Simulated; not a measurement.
Results at the PBE0-D4/def2-TZVP geometry: size of the dipole moment (ωB97M-V/def2-TZVPP) 2.33 D; HOMO energy (PBE0/def2-TZVPP) -8.04 eV; HOMO energy (B3LYP/def2-TZVPP) -7.78 eV.

Each molecule was computed in one conformer, which needn't be the lowest.

(1) Which molecule gave them?
A. `[NH2][Ga]([SH])[SH]`
B. `CC(C)[O][Ga]([N](C)C)[N](C)C`
C. `C[C](C)(C)[Ga]([F])[Cl]`
D. `[SH][GaH][Cl]`

## Answers

(1) D. The others give `CC(C)[O][Ga]([N](C)C)[N](C)C`: 1.21, -5.86, -5.66; `C[C](C)(C)[Ga]([F])[Cl]`: 3.45, -7.98, -7.81; `[NH2][Ga]([SH])[SH]`: 0.56, -7.35, -7.09.

B3LYP here is the variant with VWN-RPA as its local correlation; programs differ in this.

Wall-clock times of runs on species here: PBE0-D4/def2-TZVP vibrational analysis (3 runs), 82 s to 2.6 min each. They ran on 2 to 4 threads of AMD EPYC 7R13 (where recorded), plus one NVIDIA H100 GPU for one of the runs. Some shared hosts and GPUs; development build.
